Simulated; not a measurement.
Born–Oppenheimer molecular dynamics of CH4NSb (7 atoms, charge 0, multiplicity 1). It starts at the highest image of a converged band, a first-order saddle point between two minima.

These are results of RKS r2SCANh/def2-SVP, not measurements.

| Property | Result |
| --- | --- |
| ensemble | NVE (velocity Verlet) |
| time step | 0.5 fs |
| steps asked | 200 |
| starting velocities drawn for | 100 K |
| seed | 12042 |

First frame:

```xyz
7
Properties=species:S:1:pos:R:3
C -0.811 -0.432 -0.648
N -0.490 -0.301 0.587
Sb 1.452 0.152 1.369
H -1.878 -0.443 -0.925
H -0.084 -0.543 -1.473
H -0.267 0.859 1.233
H 2.079 0.707 -0.143
```

(1) What does the run give?

(2) What happens to the structure?

(3) How do temperature and energy run in time?

Answers

(1) The run went to its last step.

```yaml
steps_done: 200
time_covered: 100 fs
mean_temperature_over_the_second_half: 1212 K
spread_of_the_potential_energy_over_the_second_half: 41.6 meV per atom
mean_potential_energy_of_the_second_half_above_the_start: -102.7 meV per atom
```

The conserved energy stayed within 0.17 meV per atom of its start (net change -0.011 meV per atom), so the integration is sound. The kinetic energy rose, since the run started high on the potential surface and went downhill. A run of 0.1 ps of so small a system gives no equilibrium averages. The orbitals stay closed-shell, which can raise the energy where a bond breaks towards radicals; this wasn't checked here.

(2) Between its relaxed ends the band would form N2–H6 and break Sb3–H6. These pairs go: N2–H6 1.35 → 3.22 Å, Sb3–H6 1.86 → 1.83 Å. In the last frame they stand as before the step (other bonds may differ from the relaxed reactants and products). It ends as one piece, CH4NSb. Pairs count as bonded within 1.25 times the sum of covalent radii (0.12 Å more for H–H). Another seed would give other details.

(3) 
```
time (fs)  T (K)  potential energy less start (eV)  conserved less start (meV/atom)
      0.0    100                             0.000                             0.00
      5.0     39                             0.039                             0.04
     10.0    204                            -0.067                             0.06
     15.0   1196                            -0.708                             0.03
     20.0   2449                            -1.519                            -0.16
     25.0   2017                            -1.239                            -0.04
     30.0   1321                            -0.789                             0.01
     35.0    941                            -0.544                            -0.05
     40.0    655                            -0.358                             0.04
     45.0    911                            -0.525                            -0.04
     50.0    907                            -0.521                             0.04
     55.0   1481                            -0.893                            -0.05
     60.0   1761                            -1.073                            -0.04
     65.0   1647                            -1.000                            -0.03
     70.0   1596                            -0.967                            -0.05
     75.0   1558                            -0.943                            -0.01
     80.0   1367                            -0.819                            -0.08
     85.0    654                            -0.358                             0.07
     90.0    697                            -0.387                            -0.06
     95.0    507                            -0.263                             0.07
    100.0    771                            -0.434                            -0.01
```

Run time: 7.4 min on 2 threads of Arm Neoverse V2, on a shared host, peak memory 0.19 GiB.
